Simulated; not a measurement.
Computed with an electronic-structure code on PBE0-D4/def2-TZVP structures; ΔE is electronic, products minus reactants. CCSD(T)/CBS is the MP2 limit (def2-TZVPP, def2-QZVPP) plus CCSD(T) − MP2 in def2-TZVPP, frozen cores. This one scheme is used for every species. Functionals use def2-TZVPP. For Se outer-core shells are correlated without core-valence functions, which leaves a few kJ/mol of doubt a bond. Scalar relativity is left out up to krypton. Each species was taken in one conformer, which may not be the lowest.

Consider the substitution at a C–N bond: `C[NH][Al]([F])[F]` + `CB(F)[SeH]` → `C[Se]B(C)F` + `[NH2][Al]([F])[F]`.

```tsv
level	ΔE (kJ/mol)	difference from CCSD(T)/CBS
LDA (SPW92)	-32.0	8.9
PBE0-D4	-37.0	3.9
r2SCANh-D4	-38.7	2.2
BHLYP-D4	-35.5	5.4
PBE-QIDH	-38.8	2.1
PBE	-35.9	5.0
BHLYP	-33.1	7.8
RPA@PBE/def2-TZVPP	-35.3	5.6
CCSD(T)/def2-TZVPP	-39.2	1.7
MP2/def2-QZVPP	-45.7	-4.8
CCSD(T)/CBS	-40.9	0
```

Largest T1 diagnostic among the species: 0.012.

Leaving LDA and LC-ωPBE aside and taking each functional with its dispersion term where it has one, the values, not all of them listed here, spread over 5.1 kJ/mol, from r2SCAN-D4 to CAM-B3LYP-D4. LDA lies +3.9 kJ/mol from PBE without D4. At CCSD(T), def2-SVP lies +24.7 kJ/mol from the extrapolated value and def2-TZVPP +1.7 kJ/mol.

CCSD(T)/CBS has its own doubt, a few kJ/mol and more with outer-core shells, so smaller differences from it don't rank the levels.

Wall times of runs on species here (6 to 11 atoms): LC-wPBE/def2-TZVPP single point (2 runs), 1.1 to 4.8 s each; r2SCAN-D4/def2-TZVPP single point (4 runs), 2.2 to 9.5 s each; MP2/def2-QZVPP single point (3 runs), 7.5 to 51 s each; PBE0-D4/def2-TZVP vibrational analysis (4 runs), 30 s to 5.4 min each. They ran on 2 to 4 threads of Arm Neoverse V1 (where recorded). Some hosts were shared, and the program was a development build.
